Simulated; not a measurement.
Relaxation of CH7BFN (11 atoms, charge 0, multiplicity 1), to a largest force component of 0.03 eV/Å in at most 50 steps.

The calculation used RKS B3LYP-D4/6-31G*.

```xyz
11
Properties=species:S:1:pos:R:3
B 0.070 -0.308 -0.117
F -0.040 -0.494 1.201
C 1.484 -0.277 -0.791
H 1.703 -1.255 -1.247
H 1.508 0.457 -1.604
H 2.290 -0.050 -0.084
H -0.956 -0.309 -0.735
N -0.032 2.266 0.826
H 0.786 2.829 1.049
H -0.836 2.889 0.837
H -0.154 1.591 1.602
```

Q: Where does it end, and by what steps?

A: It converged. The force dipped under the threshold on the way, but the program's further checks kept it going. After 15 steps the energy has fallen by 0.579 eV; H10 moved furthest, 1.18 Å. Joined: B1–N8 (2.74 → 1.71 Å).

| step | energy less start (eV) | largest force component (eV/Å) | accepted |
| --- | --- | --- | --- |
| 0 | 0.0000 | 0.719 | yes |
| 1 | -0.0750 | 1.103 | yes |
| 2 | -0.1784 | 1.115 | yes |
| 3 | -0.3449 | 1.118 | yes |
| 4 | -0.4920 | 0.929 | yes |
| 5 | -0.5184 | 0.397 | yes |
| 6 | -0.5348 | 0.221 | yes |
| 7 | -0.5550 | 0.247 | yes |
| 8 | -0.5737 | 0.142 | yes |
| 9 | -0.5737 | 0.127 | yes |
| 10 | -0.5469 | 0.753 | no |
| 11 | -0.5776 | 0.063 | yes |
| 12 | -0.5667 | 0.440 | no |
| 13 | -0.5785 | 0.022 | yes |
| 14 | -0.5788 | 0.042 | yes |
| 15 | -0.5789 | 0.012 | yes |

```xyz
11
Properties=species:S:1:pos:R:3
B 0.081 0.112 0.189
F 0.180 -0.618 1.380
C 1.369 0.027 -0.765
H 1.465 -0.987 -1.174
H 1.315 0.704 -1.630
H 2.312 0.238 -0.236
H -1.002 0.008 -0.359
N 0.034 1.713 0.780
H 0.911 1.946 1.251
H -0.124 2.395 0.038
H -0.719 1.799 1.464
```

Whether the end is a true minimum wasn't checked by a vibrational analysis.

Time of the run: 43 s on 1 thread of Arm Neoverse V2 (shared host), peak memory 0.17 GiB.
